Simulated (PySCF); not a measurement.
The same groups moved round the core (silole methyl+methyl+methyl+methyl). All species are isolated molecules in the gas phase. Strings in code marks are SMILES.

All values below come from ωB97X-D3(BJ)/def2-TZVP // B3LYP-D3(BJ)/def2-SVP (PySCF 2.14.0). Delta-SCF ions had no search for a lower state. Excitations are Tamm–Dancoff values on a coarser integration grid. The basis has no diffuse functions, so Rydberg states are missing or too high.

```tsv
species	HOMO (eV)	vertical ionisation energy (Delta-SCF) (eV)	T1 excitation (TDA) (eV)	dipole moment (D)	brightest of the four lowest singlets (TDA) (eV)
`CC1=C(C)C(C)=C(C)[SiH2]1`	-8.14	7.70	2.77	1.12	4.57
`CC1=C(C)[Si](C)(C)C=C1`	-8.32	7.89	2.81	0.33	4.71
`C1(C)[Si@@H](C)C(C)=C(C)C=1`	-8.18	7.74	2.78	0.55	4.61
`CC1=CC=C(C)[Si]1(C)C`	-8.20	7.78	2.70	0.53	4.61
`CC1=C[Si@@H](C)C(C)=C1C`	-8.29	7.85	2.81	0.97	4.66
`C[Si]1(C)C=C(C=C1C)C`	-8.37	7.93	2.84	0.22	4.75
`CC1=C[Si](C)(C)C=C1C`	-8.47	8.04	2.86	0.59	6.83
```
